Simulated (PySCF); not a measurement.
# SMILES [H][Sn][H], H₂Sn: shieldings with and without spin–orbit coupling

Geometry:
```json
{"atom": "Sn1", "x (Å)": "0.020", "y (Å)": "-0.084", "z (Å)": "-0.843"}
{"atom": "H2", "x (Å)": "1.242", "y (Å)": "-0.031", "z (Å)": "0.451"}
{"atom": "H3", "x (Å)": "-1.279", "y (Å)": "0.018", "z (Å)": "0.372"}
```

[PySCF 2.14.0: GIAO shieldings; PBE0/pcJ-1 (dyall-v2z on Sn), gas phase, Gaussian nuclear model, PBE0-D3(BJ)/def2-SVP geometry]

Equivalent atoms are averaged.

Isotropic shieldings, without relativity:
| atoms | σ (ppm) |
| --- | --- |
| Sn1 | 150 |
| H2/H3 | 19.59 |

Q: How do these values change with scalar relativity and with spin–orbit coupling?

A: 
| atoms | place against the nearest atom past Zn | scalar change | spin change | σ, full (ppm) |
| --- | --- | --- | --- | --- |
| Sn1 | itself | -98 | -24 | 28 |
| H2/H3 | bonded | +0.16 | -27.90 | -8.15 |

Scalar change: spin-free X2C less non-relativistic. Spin change: spin–orbit X2C less spin-free X2C; at a heavy nucleus it also holds the spin-dependent field terms, which shield all compounds of the element alike (a few ppm at F already). At H2/H3 (bonded): deshielded by 27.90 ppm, so its chemical shift rises against a spin-free estimate.

Q: How much does spin–orbit coupling lower the total energy, and what happens to the HOMO–LUMO gap?

A: With screened-nuclear spin–orbit coupling the energy falls by 22.8 eV, nearly all of it in the cores of the heavy atoms; the gap goes from 3.63 to 3.64 eV.

Run times: 3 timed runs behind this (PBE0/pcJ-1 Sn:dyall-v2z NMR shielding; inputs of 3 atoms) took 5.4 to 25 s of wall time each, on one thread of Arm Neoverse V1. The hosts were shared with other jobs.
